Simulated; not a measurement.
`C[CH](C)[AlH][SH]` + `F[SiH2][SiH2]S` → `C[SiH](F)[SiH2]S` + `C[CH2][AlH][SH]`  (formal exchange of groups at a C–C bond)

Computed with an electronic-structure code on PBE0-D4/def2-TZVP structures; ΔE is electronic, products minus reactants. CCSD(T)/CBS is the MP2 limit (def2-TZVPP, def2-QZVPP) plus CCSD(T) − MP2 in def2-TZVPP, frozen cores. Functionals use def2-TZVPP. B3LYP here is the variant with VWN-RPA as its local correlation; programs differ in this. One conformer a species, not always the lowest.

| level | ΔE (kJ/mol) | difference from CCSD(T)/CBS |
| --- | --- | --- |
| PBE-D4 | -59.6 | -0.9 |
| r2SCAN-D4 | -63.0 | -4.3 |
| PBE0-D4 | -60.6 | -1.9 |
| B3LYP-D4 | -59.9 | -1.2 |
| ωB97X-V | -58.7 | 0.0 |
| ωB97M-V | -61.1 | -2.4 |
| B2PLYP | -59.6 | -0.9 |
| PBE | -60.0 | -1.3 |
| r2SCAN | -63.1 | -4.4 |
| PBE0 | -60.9 | -2.2 |
| B3LYP | -60.6 | -1.9 |
| HF/def2-TZVPP | -58.3 | 0.4 |
| MP2/def2-TZVPP | -57.8 | 0.9 |
| SCS-MP2/def2-TZVPP | -55.4 | 3.3 |
| CCSD/def2-TZVPP | -57.4 | 1.3 |
| CCSD(T)/def2-TZVPP | -56.9 | 1.8 |
| HF/def2-QZVPP | -58.3 | 0.4 |
| MP2/def2-QZVPP | -58.8 | -0.1 |
| SCS-MP2/def2-QZVPP | -56.6 | 2.1 |
| HF/CBS(def2) | -58.3 | 0.4 |
| MP2/CBS(def2) | -59.6 | -0.9 |
| CCSD/CBS(def2) | -59.2 | -0.5 |
| CCSD(T)/CBS | -58.7 | 0 |

Largest T1 diagnostic among the species: 0.012.

CCSD(T)/CBS has its own doubt, a few kJ/mol and more with outer-core shells, so smaller differences from it don't rank the levels.

Wall-clock times of runs on species here (9 to 14 atoms): PBE-D4/def2-TZVPP single point (4 runs), 3.2 to 7 s each; r2SCAN-D4/def2-TZVPP single point (4 runs), 5.5 to 14 s each; MP2/def2-QZVPP single point (4 runs), 26 to 55 s each; PBE0-D4/def2-TZVP vibrational analysis (3 runs), 2.8 to 6.4 min each. They ran on 2 to 4 threads of Arm Neoverse V1 or Intel Xeon Platinum 8259CL (where recorded). Some hosts were shared, and the program was a development build.
